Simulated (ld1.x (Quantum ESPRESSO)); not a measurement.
# PBE RRKJ dataset for Tm, fully relativistic all-electron reference.

* Element: Tm
* Generator: ld1.x (Quantum ESPRESSO) 7.5
* Type: norm-conserving RRKJ (Kleinman–Bylander form)
* Functional: PBE
* Relativity: fully relativistic
* Frozen core: [Kr] 4d10
* Valence charge: 23
* Reference configuration: 4f13 5s2 5p6 5d0 6s1.5 6p0 (charge +0.5)
* Partial waves: 5s (bound): rc 1.35 bohr; 5p (bound): rc 2.05 bohr; 4f (bound): rc 0.70 bohr; 5d (bound, empty): rc 2.60 bohr
* Local potential: the d channel
* Core correction: Bessel-smoothed model core inside 0.60 bohr
* rho0: 0.02

Open shells are filled in proportion to 2j + 1 (rel_dist='average').

Occupied shells without a wave of their own: 6s. They enter only through the test configuration that unscreens the potential, and ld1.x also counts them in the model core charge.

Does this generation succeed?

No. ld1.x (Quantum ESPRESSO) 7.5 stopped with "run_pseudo: Errors in PS-KS equation": the pseudo-atom solver did not find the valence states with the expected number of nodes, which is the usual sign of a ghost state. Before that it printed "Warning: n=2, l=0 expected 1 nodes, found 2".

Run time: the calculation behind this lasted 0.93 s of wall time on one thread (processor not recorded).
